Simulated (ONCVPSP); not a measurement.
# Building the ONCV potential for Pu (Z = 94) (PBE, fully relativistic).

Input for ONCVPSP 4.0.1:

```
# ATOM AND REFERENCE CONFIGURATION
# atsym  z   nc   nv     iexc    psfile
  Pu 94.00   14    3        4      upf
#
#   n    l    f
    1    0    2.00
    2    0    2.00
    2    1    6.00
    3    0    2.00
    3    1    6.00
    3    2   10.00
    4    0    2.00
    4    1    6.00
    4    2   10.00
    4    3   14.00
    5    0    2.00
    5    1    6.00
    5    2   10.00
    6    0    2.00
    5    3    6.00
    6    1    6.00
    7    0    2.00
#
# PSEUDOPOTENTIAL AND OPTIMIZATION
# lmax
    3
#
#   l,   rc,      ep,       ncon, nbas, qcut
    0    3.05    0.00    4    7    2.40
    1    1.75    0.00    3    7    4.60
    2    2.60    0.45    3    7    3.70
    3    1.10    0.00    4    7    9.70
#
# LOCAL POTENTIAL
# lloc, lpopt,  rc(5),   dvloc0
    4    3    0.95    0.00
#
# VANDERBILT-KLEINMAN-BYLANDER PROJECTORs
# l, nproj, debl
    0    2    0.90
    1    2    0.70
    2    2    0.50
    3    1    3.00
#
# MODEL CORE CHARGE
# icmod, fcfact, rcfact
    0    0.00    0.00
#
# LOG DERIVATIVE ANALYSIS
# epsh1, epsh2, depsh
   -2.00    5.00    0.02
#
# OUTPUT GRID
# rlmax, drl
    6.00    0.01
#
# TEST CONFIGURATIONS
# ncnf
    4
# nvcnf
#   n    l    f
    3
    5    3    6.00
    6    1    6.00
    7    0    1.00
#
    3
    5    3    6.00
    6    1    6.00
    7    0    0.00
#
    3
    5    3    5.00
    6    1    6.00
    7    0    0.00
#
    4
    5    3    5.00
    6    1    6.00
    7    0    2.00
    6    2    1.00
#
```

Command:

```bash
oncvpspr.x < Pu.dat > Pu.out
```

Resulting log (shortened: citation, most of the input echo, consistency checks and plot data are left out):

```
ONCVPSP  (Optimized Norm-Conservinng Vanderbilt PSeudopotential)
relativistic version 4.0.1

#   n    l    f        energy (Ha)
    1    0    2.00    -4.4872017D+03
    2    0    2.00    -8.4480002D+02
    2    1    6.00    -6.5813849D+02    -8.1487720D+02
    3    0    2.00    -2.1466440D+02
    3    1    6.00    -1.6479665D+02    -2.0112074D+02
    3    2   10.00    -1.3637591D+02    -1.4364983D+02
    4    0    2.00    -5.5333201D+01
    4    1    6.00    -3.9629640D+01    -4.9202609D+01
    4    2   10.00    -2.8212101D+01    -2.9958972D+01
    4    3   14.00    -1.5026208D+01    -1.5489932D+01
    5    0    2.00    -1.2338487D+01
    5    1    6.00    -7.6006581D+00    -9.9239254D+00
    5    2   10.00    -3.7378999D+00    -4.0830064D+00
    6    0    2.00    -1.7926934D+00
    5    3    6.00    -5.3767637D-02    -9.0895331D-02
    6    1    6.00    -7.3659612D-01    -1.0993073D+00
    7    0    2.00    -1.4226788D-01

Reference configufation results
  iterations    34
  all-electron total energy (Ha)   -2.96920168D+04

Begin loop to  construct optimized pseudo wave functions
and semi-local pseudopoentials for all angular momenta

   Wellstate for l =  0  n =  8 kap= -1
     eigenvalue =   0.7577
     asymptotic potential =   1.2577
     half-point radius =  4.8761

Calculating optimized projector #   1

 for l=   0

    Fraction of norm inside rc  0.231090
    Optimizing pswf for qcut=   2.40 a_B^-1,  ecut=   2.87 Ha
    Residual kinetic energy error=  1.28D-04 Ha
 ERROR pspot:  first pseudo wave function has node,          program will stop
 ERROR pspot: try changing psp parameters for this l
```

The run stopped because the optimised pseudo-wave of the first projector has a node, so the radial equation cannot be inverted for a potential.

The run took about 0.68 s on one core of a shared server CPU.
